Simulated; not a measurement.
Species: At LIV. Configuration: [Ar] 3d10 4s2 4p2. Method: non-relativistic Kohn-Sham, LDA (Slater exchange, Perdew-Wang correlation), spin-unpolarised, spherical densities, point nucleus; relativity is left out, which matters for an element this heavy; computed with a radial shooting solver on a logarithmic mesh with Libxc functionals.

Unscreened Slater integrals over Kohn-Sham orbitals (eV).

| integral | value |
|---|---|
| F0(4p,4p) | 70.065 |
| F2(4p,4p) | 36.430 |
| F0(4p,4s) | 69.466 |
| G1(4p,4s) | 46.427 |
| F0(4p,3d) | 88.864 |
| F2(4p,3d) | 25.770 |
| G1(4p,3d) | 8.3331 |
| G3(4p,3d) | 8.4483 |
| F0(4p,3p) | 86.629 |
| F2(4p,3p) | 28.190 |
| G0(4p,3p) | 7.5172 |
| G2(4p,3p) | 9.1302 |
| F0(4s,4s) | 68.940 |
| F0(4s,3d) | 87.222 |
| G2(4s,3d) | 7.8354 |
| F0(4s,3p) | 85.130 |
| G1(4s,3p) | 8.8303 |
| F0(3d,3d) | 163.21 |
| F2(3d,3d) | 84.254 |
| F4(3d,3d) | 54.466 |
| F0(3d,3p) | 148.97 |
| F2(3d,3p) | 71.167 |
| G1(3d,3p) | 74.166 |
| G3(3d,3p) | 50.010 |
| F0(3p,3p) | 140.58 |
| F2(3p,3p) | 70.942 |

Derived for the open shells (J is the average intra-shell exchange parameter used in DFT+U). 4p: J = F2/5 = 7.286 eV.

Cost: the calculation behind this took 0.08 s on one thread (processor not recorded).
